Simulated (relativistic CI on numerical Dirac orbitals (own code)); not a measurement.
## Fl¹¹²⁺: computed level list

These numbers are calculated, not measured: Dirac-Coulomb-Breit CI, KLI orbitals optimised for each configuration, QED by a radiative potential, unscaled Slater integrals (own radial code, finite nucleus).

Configurations in the expansion: 1s2, 1s 2s, 1s 2p, 1s 3s, 1s 3p, 1s 3d, 1s 4s, 1s 4p, 1s 4d, 1s 4f, 1s 5s, 1s 5p, 1s 5d, 1s 5f, 1s 5g, 1s 6s, 1s 6p, 1s 6d, 2s2. Levels of other configurations are missing.

```
No.  Configuration  Term  J  E (10³ cm⁻¹)    %  Lifetime (s)  jj configuration (%)
  1            1s2    1S  0             0  100                        closed (100)
  2          1s 2p   3P°  1       1308034   67      1.37e-17        1s 2p1/2 (100)
  3          1s 2s    3S  1       1308444  100      6.47e-16           1s 2s (100)
  4          1s 2p   3P°  0       1310594  100                      1s 2p1/2 (100)
  5          1s 2s    1S  0       1312606  100                         1s 2s (100)
  6          1s 2p   3P°  2       1417011  100      3.98e-16        1s 2p3/2 (100)
  7          1s 2p   1P°  1       1417636   67      9.35e-18        1s 2p3/2 (100)
  8          1s 3p   3P°  1       1585777   67      4.91e-17        1s 3p1/2 (100)
  9          1s 3s    3S  1       1586003  100      2.53e-16           1s 3s (100)
 10          1s 3p   3P°  0       1586396  100      1.42e-16        1s 3p1/2 (100)
 11          1s 3s    1S  0       1587079  100      3.06e-16           1s 3s (100)
 12          1s 3p   3P°  2       1618244  100      4.37e-16        1s 3p3/2 (100)
 13          1s 3d    3D  2       1618250   60      7.05e-17        1s 3d3/2 (100)
 14          1s 3d    3D  1       1618374  100      7.45e-17        1s 3d3/2 (100)
 15          1s 3p   1P°  1       1618453   67      2.92e-17        1s 3p3/2 (100)
 16          1s 3d    3D  3       1624949  100      9.51e-17        1s 3d5/2 (100)
 17          1s 3d    1D  2       1625017   60      8.95e-17        1s 3d5/2 (100)
 18          1s 4p   3P°  1       1677630   67      1.18e-16        1s 4p1/2 (100)
 19          1s 4s    3S  1       1677732  100      4.31e-16           1s 4s (100)
 20          1s 4p   3P°  0       1677866  100      2.59e-16        1s 4p1/2 (100)
 21          1s 4s    1S  0       1678152  100      4.94e-16           1s 4s (100)
 22          1s 4p   3P°  2       1690993  100      7.06e-16        1s 4p3/2 (100)
 23          1s 4d    3D  2       1691000   60      1.57e-16        1s 4d3/2 (100)
 24          1s 4d    3D  1       1691053  100      1.68e-16        1s 4d3/2 (100)
 25          1s 4p   1P°  1       1691084   67      6.71e-17        1s 4p3/2 (100)
 26          1s 4f   3F°  3       1693863   57      3.90e-16        1s 4f5/2 (100)
 27          1s 4d    3D  3       1693867  100      2.18e-16        1s 4d5/2 (100)
 28          1s 4f   3F°  2       1693883  100      3.90e-16        1s 4f5/2 (100)
 29          1s 4d    1D  2       1693897   60      2.01e-16        1s 4d5/2 (100)
 30          1s 4f   3F°  4       1695180  100      4.25e-16        1s 4f7/2 (100)
 31          1s 4f   1F°  3       1695194   57      4.25e-16        1s 4f7/2 (100)
 32          1s 5p   3P°  1       1718042   67      2.34e-16        1s 5p1/2 (100)
 33          1s 5s    3S  1       1718095  100      7.47e-16           1s 5s (100)
 34          1s 5p   3P°  0       1718156  100      4.60e-16        1s 5p1/2 (100)
 35          1s 5s    1S  0       1718300  100      8.35e-16           1s 5s (100)
 36          1s 5p   3P°  2       1724729  100      1.16e-15        1s 5p3/2 (100)
 37          1s 5d    3D  2       1724733   60      2.99e-16        1s 5d3/2 (100)
 38          1s 5d    3D  1       1724760  100      3.20e-16        1s 5d3/2 (100)
 39          1s 5p   1P°  1       1724776   67      1.30e-16        1s 5p3/2 (100)
 40          1s 5f   3F°  3       1726201   57      7.35e-16        1s 5f5/2 (100)
 41          1s 5d    3D  3       1726203  100      4.16e-16        1s 5d5/2 (100)
 42          1s 5f   3F°  2       1726212  100      7.35e-16        1s 5f5/2 (100)
 43          1s 5d    1D  2       1726219   60      3.80e-16        1s 5d5/2 (100)
 44          1s 5g    3G  4       1726880   55      1.34e-15        1s 5g7/2 (100)
 45          1s 5f   3F°  4       1726881  100      8.05e-16        1s 5f7/2 (100)
 46          1s 5g    3G  3       1726886  100      1.34e-15        1s 5g7/2 (100)
 47          1s 5f   1F°  3       1726888   57      8.05e-16        1s 5f7/2 (100)
 48          1s 5g    3G  5       1727275  100      1.40e-15        1s 5g9/2 (100)
 49          1s 5g    1G  4       1727279   55      1.40e-15        1s 5g9/2 (100)
 50          1s 6p   3P°  1       1739180   67      4.08e-16        1s 6p1/2 (100)
 51          1s 6s    3S  1       1739210  100      1.22e-15           1s 6s (100)
 52          1s 6p   3P°  0       1739244  100      7.55e-16        1s 6p1/2 (100)
 53          1s 6s    1S  0       1739326  100      1.34e-15           1s 6s (100)
 54          1s 6p   3P°  2       1742979  100      1.83e-15        1s 6p3/2 (100)
 55          1s 6d    3D  2       1742981   60      5.09e-16        1s 6d3/2 (100)
 56          1s 6d    3D  1       1742997  100      5.46e-16        1s 6d3/2 (100)
 57          1s 6p   1P°  1       1743006   67      2.23e-16        1s 6p3/2 (100)
 58          1s 6d    3D  3       1743830  100      7.10e-16        1s 6d5/2 (100)
 59          1s 6d    1D  2       1743839   60      6.47e-16        1s 6d5/2 (100)
```

Energies count from the lowest computed level; ° marks odd parity; lifetimes are radiative, by E1, M1, E2, M2 decay to levels of this space only; some are left blank where a channel outside the calculation adds to the decay or the decay crosses a small, uncertain gap. Filled j subshells are mostly left out of the jj labels.

The mean weight of the leading LS term, summed over parents, in these 59 levels is 84 %, and that of the leading jj configuration (from the same eigenvectors) 100 %, so jj coupling describes them better and the LS labels are nominal.

At this charge energies of transitions that change n are usually good to better than 1 %, and those within a shell (Δn = 0) to a few per cent.

LS names give the leading component of a level, which can be under half, so a name can repeat, a term be missing and a line seem to break the LS rules.

A run of the calculation behind this needed 5.8 s of wall time on one thread (processor not recorded).
